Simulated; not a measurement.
# Nudged elastic band run: CH₆AlOSbSi

Input file:

```yaml
crystal:
  periodic: [false, false, false]
  atoms:
    - { symbol: Al, position_ang: [0.742669, 1.94706, 0.814597] }
    - { symbol: Si, position_ang: [-0.102404, -0.093175, -0.208965] }
    - { symbol: Sb, position_ang: [-2.203921, -1.477487, 0.389644] }
    - { symbol: C, position_ang: [1.118059, -1.056597, -1.247944] }
    - { symbol: O, position_ang: [0.228332, -0.169565, -1.91621] }
    - { symbol: H, position_ang: [0.298326, 2.358038, 2.28463] }
    - { symbol: H, position_ang: [1.776897, 2.827845, -0.011288] }
    - { symbol: H, position_ang: [-1.757682, -1.434545, 2.051468] }
    - { symbol: H, position_ang: [-3.14727, -0.054584, 0.601827] }
    - { symbol: H, position_ang: [2.181541, -0.776293, -1.305505] }
    - { symbol: H, position_ang: [0.930754, -2.127697, -1.431655] }
basis:
  gaussian: { orbitals: def2-SVP }
hamiltonian:
  xc: r2scan
neb:
  order_check: false
  images: 7
  f_tol: 0.05
  max_iterations: 60
  initial_path: idpp
  final_atoms:
    - { symbol: Al, position_ang: [1.15730719, 1.81789302, 0.33925813] }
    - { symbol: Si, position_ang: [-0.14464135, -0.27046129, 0.68040089] }
    - { symbol: Sb, position_ang: [-2.59006444, -0.88222829, 0.0046408] }
    - { symbol: C, position_ang: [0.94861245, -0.78693568, -0.78503752] }
    - { symbol: O, position_ang: [0.5614355, 0.59246248, -0.9405722] }
    - { symbol: H, position_ang: [2.70696096, 1.68235966, 0.64989023] }
    - { symbol: H, position_ang: [0.30691799, 3.15033414, 0.26941598] }
    - { symbol: H, position_ang: [-3.15463355, -0.52088609, 1.58562683] }
    - { symbol: H, position_ang: [-2.29318838, -2.5144323, 0.46186732] }
    - { symbol: H, position_ang: [2.03103556, -0.92802019, -0.64521219] }
    - { symbol: H, position_ang: [0.53555906, -1.39708546, -1.59967929] }
```

Launched with:

```bash
$ dft run input.yaml --threads 2 --pin off --max-ram 3072MiB --backend cpu --events-out ev --progress --plain --runs-dir out
```

Output, in part (warnings, iteration lines, the closing report on the highest movable image, with atoms numbered from 0):

```
NEB end point (image 0): max|allowed force component| = 1.649e-2 eV/Å (the criterion of neb.relax_end_points is 1.000e-2)
NEB end point (image 8): max|allowed force component| = 1.100e-2 eV/Å (the criterion of neb.relax_end_points is 1.000e-2)
NEB iter   1: max|band force component| = 2.536e0 eV/Å  barrier→ = 2.7300 eV  barrier← = 3.4771 eV  Δτ_max = 0.2000 Å  (279 SCF iters)
NEB iter   2: max|band force component| = 1.134e0 eV/Å  barrier→ = 2.0947 eV  barrier← = 2.8419 eV  Δτ_max = 0.1996 Å  (256 SCF iters)
NEB iter   3: max|band force component| = 6.272e-1 eV/Å  barrier→ = 1.8278 eV  barrier← = 2.5750 eV  Δτ_max = 0.2000 Å  (233 SCF iters)
NEB iter   4: max|band force component| = 5.094e-1 eV/Å  barrier→ = 1.6729 eV  barrier← = 2.4201 eV  Δτ_max = 0.2000 Å  (221 SCF iters)
NEB iter   5: max|band force component| = 6.023e-1 eV/Å  barrier→ = 1.4973 eV  barrier← = 2.2445 eV  Δτ_max = 0.1016 Å  (226 SCF iters)
NEB iter   6: max|band force component| = 5.792e-1 eV/Å  barrier→ = 1.3614 eV  barrier← = 2.1086 eV  Δτ_max = 0.1013 Å  (219 SCF iters)
NEB iter   7: max|band force component| = 8.662e-1 eV/Å  barrier→ = 1.2227 eV  barrier← = 1.9698 eV  CI = image 4  Δτ_max = 0.1004 Å  (215 SCF iters)
NEB iter   8: max|band force component| = 9.171e-1 eV/Å  barrier→ = 1.2446 eV  barrier← = 1.9917 eV  CI = image 4  Δτ_max = 0.2000 Å  (218 SCF iters)
NEB iter   9: max|band force component| = 6.409e-1 eV/Å  barrier→ = 1.4416 eV  barrier← = 2.1888 eV  CI = image 4  Δτ_max = 0.1998 Å  (225 SCF iters)
NEB iter  10: max|band force component| = 1.145e0 eV/Å  barrier→ = 1.3896 eV  barrier← = 2.1368 eV  CI = image 4  Δτ_max = 0.1007 Å  (223 SCF iters)
NEB iter  11: max|band force component| = 8.268e-1 eV/Å  barrier→ = 1.3339 eV  barrier← = 2.0810 eV  CI = image 4  Δτ_max = 0.1013 Å  (217 SCF iters)
NEB iter  12: max|band force component| = 7.562e-1 eV/Å  barrier→ = 1.2782 eV  barrier← = 2.0254 eV  CI = image 4  Δτ_max = 0.2000 Å  (211 SCF iters)
NEB iter  13: max|band force component| = 8.702e-1 eV/Å  barrier→ = 1.1455 eV  barrier← = 1.8927 eV  CI = image 4  Δτ_max = 0.2000 Å  (208 SCF iters)
NEB iter  14: max|band force component| = 9.607e-1 eV/Å  barrier→ = 0.9704 eV  barrier← = 1.7175 eV  CI = image 4  Δτ_max = 0.2000 Å  (215 SCF iters)
NEB iter  15: max|band force component| = 9.589e-1 eV/Å  barrier→ = 0.8284 eV  barrier← = 1.5755 eV  CI = image 4  Δτ_max = 0.2000 Å  (214 SCF iters)
NEB iter  16: max|band force component| = 9.060e-1 eV/Å  barrier→ = 0.7765 eV  barrier← = 1.5236 eV  CI = image 4  Δτ_max = 0.1328 Å  (216 SCF iters)
NEB iter  17: max|band force component| = 7.460e-1 eV/Å  barrier→ = 0.7250 eV  barrier← = 1.4721 eV  CI = image 4  Δτ_max = 0.1955 Å  (210 SCF iters)
NEB iter  18: max|band force component| = 3.766e-1 eV/Å  barrier→ = 0.6649 eV  barrier← = 1.4120 eV  CI = image 4  Δτ_max = 0.1396 Å  (209 SCF iters)
NEB iter  19: max|band force component| = 4.040e-1 eV/Å  barrier→ = 0.6590 eV  barrier← = 1.4061 eV  CI = image 4  Δτ_max = 0.0699 Å  (208 SCF iters)
NEB iter  20: max|band force component| = 3.421e-1 eV/Å  barrier→ = 0.6452 eV  barrier← = 1.3923 eV  CI = image 4  Δτ_max = 0.0701 Å  (217 SCF iters)
NEB iter  21: max|band force component| = 2.606e-1 eV/Å  barrier→ = 0.6365 eV  barrier← = 1.3836 eV  CI = image 4  Δτ_max = 0.0702 Å  (216 SCF iters)
NEB iter  22: max|band force component| = 1.892e-1 eV/Å  barrier→ = 0.6279 eV  barrier← = 1.3751 eV  CI = image 4  Δτ_max = 0.0702 Å  (216 SCF iters)
NEB iter  23: max|band force component| = 1.949e-1 eV/Å  barrier→ = 0.6229 eV  barrier← = 1.3701 eV  CI = image 4  Δτ_max = 0.0351 Å  (217 SCF iters)
NEB iter  24: max|band force component| = 1.359e-1 eV/Å  barrier→ = 0.6210 eV  barrier← = 1.3681 eV  CI = image 4  Δτ_max = 0.0350 Å  (217 SCF iters)
NEB iter  25: max|band force component| = 1.412e-1 eV/Å  barrier→ = 0.6198 eV  barrier← = 1.3670 eV  CI = image 4  Δτ_max = 0.0175 Å  (219 SCF iters)
NEB iter  26: max|band force component| = 8.621e-2 eV/Å  barrier→ = 0.6200 eV  barrier← = 1.3671 eV  CI = image 4  Δτ_max = 0.0175 Å  (216 SCF iters)
NEB iter  27: max|band force component| = 6.564e-2 eV/Å  barrier→ = 0.6199 eV  barrier← = 1.3670 eV  CI = image 4  Δτ_max = 0.0175 Å  (223 SCF iters)
NEB iter  28: max|band force component| = 6.464e-2 eV/Å  barrier→ = 0.6192 eV  barrier← = 1.3663 eV  CI = image 4  Δτ_max = 0.0175 Å  (218 SCF iters)
NEB iter  29: max|band force component| = 5.816e-2 eV/Å  barrier→ = 0.6186 eV  barrier← = 1.3657 eV  CI = image 4  Δτ_max = 0.0175 Å  (228 SCF iters)
NEB iter  30: max|band force component| = 5.747e-2 eV/Å  barrier→ = 0.6181 eV  barrier← = 1.3652 eV  CI = image 4  Δτ_max = 0.0175 Å  (219 SCF iters)
NEB iter  31: max|band force component| = 5.566e-2 eV/Å  barrier→ = 0.6176 eV  barrier← = 1.3648 eV  CI = image 4  Δτ_max = 0.0175 Å  (225 SCF iters)
NEB iter  32: max|band force component| = 5.153e-2 eV/Å  barrier→ = 0.6172 eV  barrier← = 1.3644 eV  CI = image 4  Δτ_max = 0.0175 Å  (219 SCF iters)
NEB iter  33: max|band force component| = 5.765e-2 eV/Å  barrier→ = 0.6170 eV  barrier← = 1.3642 eV  CI = image 4  Δτ_max = 0.0087 Å  (210 SCF iters)
NEB iter  34: max|band force component| = 5.564e-2 eV/Å  barrier→ = 0.6170 eV  barrier← = 1.3641 eV  CI = image 4  Δτ_max = 0.0087 Å  (190 SCF iters)
NEB iter  35: max|band force component| = 4.762e-2 eV/Å  barrier→ = 0.6168 eV  barrier← = 1.3640 eV  CI = image 4  Δτ_max = 0.0000 Å  (405 SCF iters)
Total energy: -24184.48809383 eV, -888.7635446134 hartree
Atom 0 at     0.638219     1.849991     1.001951 Å, force    -0.006127    -0.000706     0.004761 eV/Å
Atom 1 at     0.759957    -0.282114    -0.358726 Å, force     0.009469    -0.022389    -0.039959 eV/Å
Atom 2 at    -1.626514     0.367334     0.760854 Å, force    -0.004655     0.010655     0.005238 eV/Å
Atom 3 at     0.938858    -1.906320    -1.230770 Å, force     0.000375    -0.024833     0.041897 eV/Å
Atom 4 at     0.595549    -0.721888    -1.996846 Å, force    -0.003459     0.035801    -0.006788 eV/Å
Atom 5 at     1.317604     1.577174     2.414168 Å, force     0.003703    -0.001053     0.000284 eV/Å
Atom 6 at     0.729164     3.185967     0.148872 Å, force     0.000845     0.000935    -0.000851 eV/Å
Atom 7 at    -2.492756    -0.154435     2.122645 Å, force     0.000056    -0.004679    -0.001240 eV/Å
Atom 8 at    -2.866387     1.005628    -0.197213 Å, force    -0.002369    -0.001132    -0.000282 eV/Å
Atom 9 at     1.932495    -2.318055    -1.462878 Å, force    -0.000052     0.004457    -0.001223 eV/Å
Atom 10 at     0.139113    -2.660282    -1.181460 Å, force     0.002215     0.002944    -0.001836 eV/Å
Dipole moment:    -0.158312    -0.271568     0.214942 e Å
```

The run converged. The profile has 2 maxima (images 4, 7) with wells between them (image 6): this band takes more than one step, which may be the mechanism or a detour left from its start path. A vibrational analysis at the climbing image gives one clearly imaginary mode, 132i cm⁻¹: a first-order saddle point.

Final band (atoms are numbered from 1 in the order of the input):

| image | path coordinate (Å) | energy (eV) | Al1–O5 (Å) | height of Sb3 over the plane of its neighbours (Å) |
| --- | --- | --- | --- | --- |
| 0 | 0.00 | 0.00 | 3.49 | 1.09 |
| 1 | 1.11 | 0.02 | 3.57 | 1.10 |
| 2 | 2.21 | 0.05 | 3.65 | 1.10 |
| 3 | 3.32 | 0.31 | 3.80 | 0.86 |
| 4 | 4.43 | 0.62 | 3.95 | -0.21 |
| 5 | 6.48 | 0.30 | 3.70 | -1.04 |
| 6 | 8.54 | 0.08 | 3.55 | -1.09 |
| 7 | 10.60 | 0.10 | 3.15 | -1.10 |
| 8 | 12.66 | -0.75 | 1.87 | -1.09 |

The run took 6.5 min on 2 threads of AMD EPYC 9R45 96-Core Processor (Zen 5) (shared host), peak memory 0.23 GiB.
